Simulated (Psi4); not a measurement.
Relaxed torsion scan: C2H10Si2, SMILES C(C[SiH3])[SiH3], singlet. Scanned: dihedral Si1–C2–C3–Si4; all other coordinates were relaxed at GFN2-xTB. Points at φ and −φ are mirror images.

Geometry of the scan point at 180° (Å):
```
14

Si    -2.2717    -0.3761     0.1920
C     -0.5322     0.0882    -0.4201
C      0.5415    -0.1007     0.6528
Si     2.2810     0.3638     0.0403
H     -3.2425    -0.1674    -0.8839
H     -2.2813    -1.7831     0.6007
H     -2.6200     0.4625     1.3418
H     -0.5244     1.1276    -0.7560
H     -0.2755    -0.5142    -1.2943
H      0.2848     0.5019     1.5269
H      0.5337    -1.1399     0.9888
H      2.6314    -0.4787    -1.1059
H      3.2512     0.1606     1.1178
H      2.2889     1.7693    -0.3736
```

Method: PBE-D3(BJ)/def2-TZVP // GFN2-xTB in Psi4.

Scanned values (°): -160, -140, -120, -100, -80, -60, -40, -20, 0, 20, 40, 60, 80, 100, 120, 140, 160, 180.

Question: Locate the minima and the barriers on this grid.

Answer: Lower than their neighbours: -60° (0.033 eV), 60° (0.033 eV), 180° (0.000 eV). Higher than their neighbours: -120° (0.096 eV), 0° (0.200 eV), 120° (0.096 eV). The whole profile spans 0.200 eV.
